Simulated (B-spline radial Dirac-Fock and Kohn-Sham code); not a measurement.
These are calculated numbers from a radial finite-basis atomic code; the model is independent-particle radiative and Coulomb Auger rates from relativistic LDA hole-state orbitals, with Dirac-Fock energies. Free neutral atoms.

Question: Order these holes by fluorescence yield, smallest first.
A. Db M4 (3d3/2)
B. Os L2 (2p1/2)
C. Ds M4 (3d3/2)
D. Pa L2 (2p1/2)
E. Am M5 (3d5/2)

Answer: E (0.0512), A (0.0790), C (0.0926), B (0.311), D (0.484).
